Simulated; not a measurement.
Consider the germylene formation by 1,1-elimination: `[NH2][GeH2][CH]=O` → `NC=O` + `[GeH2]`.

Computed with an electronic-structure code on PBE0-D4/def2-TZVP structures; ΔE is electronic, products minus reactants. CCSD(T)/CBS is the MP2 limit (def2-TZVPP, def2-QZVPP) plus CCSD(T) − MP2 in def2-TZVPP, frozen cores. This one scheme is used for every species. For Ge outer-core shells are correlated without core-valence functions, which leaves a few kJ/mol of doubt a bond. Scalar relativity is left out up to krypton. One conformer a species, not always the lowest.

```
            species  CCSD(T)/CBS(def2) energy (Eh)
`[NH2][GeH2][CH]=O`                    -2247.02287
             `NC=O`                     -169.73435
           `[GeH2]`                    -2077.24753
```

Question: Work out ΔE.

Answer: ΔE = (-169.73435) + (-2077.24753) − (-2247.02287) = 0.04099 Eh = +1.12 eV.

Largest T1 diagnostic among the species: 0.016.

From PBE to PBE0 (25 % exact exchange), in def2-TZVPP and without D4, ΔE moves by +0.09 eV. In def2-TZVPP, CCSD(T) changes the Hartree–Fock value by +0.43 eV (the triples alone add +0.05 eV) and MP2 changes it by +0.55 eV. The D4 term adds +0.11 eV with B3LYP and +0.06 eV with PBE0; it sums over pairs of atoms, weighted by their polarisabilities, and B3LYP, whose exchange is more repulsive, gets the larger term.

B3LYP here is the variant with VWN-RPA as its local correlation; programs differ in this.

Wall-clock times of runs on species here (3 to 9 atoms): PBE0-D4/def2-TZVPP single point (3 runs), 0.3 to 2.2 s each on 2 to 4 threads; MP2/def2-QZVPP single point, 16 s on 4 threads. They ran on AMD EPYC 9R45 or Arm Neoverse V1 (where recorded). Some hosts were shared, so the times are rough. The program was a development build.
